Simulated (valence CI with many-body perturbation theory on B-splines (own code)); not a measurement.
Rn⁵⁴⁺: what the settings do

Calculated by valence CI with perturbative core correlation (CI+MBPT): four valence electrons over a frozen Dirac-Fock core [Ar] 3d10, radial functions for each j: 6 s, 6 p, 5 d, 3 f, 1 g, with the one-electron correlation potential Σ1 (screened to all orders), the two-electron term Σ2, the three-electron term Σ3, Breit, model QED; selected single and double excitations, second order for the rest, scaled by the run's own slope (own B-spline code, finite nucleus).

No measured spectrum was set against this ion. As an estimate, large intervals hold to a few tenths of a per cent, small ones and those within an open d or f shell to about a per cent.

The reference run has the lowest level (4s^2 4p1/2^2) J=0 and an ionisation energy of 3435.00 eV. Its largest variational space holds 9999 state functions.

Levels are named by their leading jj configuration (3d3/2^4 stands for four electrons in 3d with j = 3/2), which in mixed levels can hold well under half, so a name can repeat and another be missing.

Changed runs:
A. factor on the speed of light 1 → 100; QED terms on → off
B. three-electron term on → off
C. scale of Σ1 1 → 0.8
D. correlating orbitals by l 3 3 3 2 1 → 0 0 0 0 0 (bad on purpose)

Excitation energies of the reference run in cm⁻¹, and shifts in cm⁻¹:

```
                 Level  Reference         A      B      C      D
(4s^2 4p1/2 4p3/2) J=1    1696270  -1696229   -145   -631   -477
(4s^2 4p1/2 4p3/2) J=2    1739060              -59   -631    +16
(4s 4p1/2^2 4p3/2) J=2    2734900             -343   -372   -537
(4s 4p1/2^2 4p3/2) J=1    2880950  -2036739   -170   -367   +163
(4s^2 4p1/2 4d3/2) J=2    3277130             -336   -115   +121
(4s^2 4p1/2 4d3/2) J=1    3466830              +63   -137  +1457
    (4s^2 4p3/2^2) J=2    3468220             -118  -1261   -292
    (4s^2 4p3/2^2) J=0    3560450  -3400412    +59  -1263   +439
(4s^2 4p1/2 4d5/2) J=2    3734840             -199   -374   +350
(4s^2 4p1/2 4d5/2) J=3    3744190             -156   -372   +859
(4s 4p1/2^2 4d3/2) J=1    4327780             -480   +142    +50
(4s 4p1/2^2 4d3/2) J=2    4366270             -385   +136   +432
Ionisation energy (eV)    3435.00   -266.38  +0.17  -0.41  -0.26
```

A blank means that the level has no clear partner in that run.

Timing: 5 timed runs behind this took 15 to 24 s of wall time each (median 23 s), on one thread of Arm Neoverse V2. The hosts were shared, so the times are rough.
